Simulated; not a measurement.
Reaction (ligand exchange at a B–C bond): `CC(N)BF` + HBr → `FBBr` + `CCN`

Isolated molecules relaxed with PBE0-D4/def2-TZVP; ΔE leaves out vibrations. CCSD(T)/CBS is the MP2 limit (def2-TZVPP, def2-QZVPP) plus CCSD(T) − MP2 in def2-TZVPP, frozen cores. Functionals use def2-TZVPP. B3LYP here is the variant with VWN-RPA as its local correlation; programs differ in this. For Br outer-core shells are correlated without core-valence functions, which leaves a few kJ/mol of doubt a bond. Scalar relativity is left out up to krypton. Each species was taken in one conformer, which may not be the lowest.

Q: Is it downhill or uphill in electronic energy at CCSD(T)/CBS, and by how much? (An estimate is asked.)

A: Computed: Downhill: ΔE = -84.4 kJ/mol.

Q: What do these levels give: PBE0-D4, B3LYP-D4, PBE0, B3LYP, HF/def2-TZVPP, MP2/def2-TZVPP, SCS-MP2/def2-TZVPP, CCSD/def2-TZVPP, CCSD(T)/def2-TZVPP, MP2/def2-QZVPP, MP2/CBS(def2), CCSD/CBS(def2)? (Best estimate.)

A: Computed: PBE0-D4 -84.1, B3LYP-D4 -83.4, PBE0 -86.4, B3LYP -87.3, HF/def2-TZVPP -89.1, MP2/def2-TZVPP -88.3, SCS-MP2/def2-TZVPP -87.5, CCSD/def2-TZVPP -83.4, CCSD(T)/def2-TZVPP -84.0, MP2/def2-QZVPP -88.3, MP2/CBS(def2) -88.6, CCSD/CBS(def2) -83.7 kJ/mol.

Largest T1 diagnostic among the species: 0.011.

The D4 term adds +3.9 kJ/mol with B3LYP and +2.3 kJ/mol with PBE0; it sums over pairs of atoms, weighted by their polarisabilities, and B3LYP, whose exchange is more repulsive, gets the larger term.

Wall-clock times of runs on species here (2 to 12 atoms): PBE0-D4/def2-TZVPP single point (4 runs), 0.5 to 2.8 s each on 2 to 4 threads; PBE0-D4/def2-TZVP vibrational analysis (3 runs), 3.5 to 65 s each on 2 threads. They ran on AMD EPYC 7R13 or Arm Neoverse V1 (where recorded). Some hosts were shared with other jobs. The program was a development build.
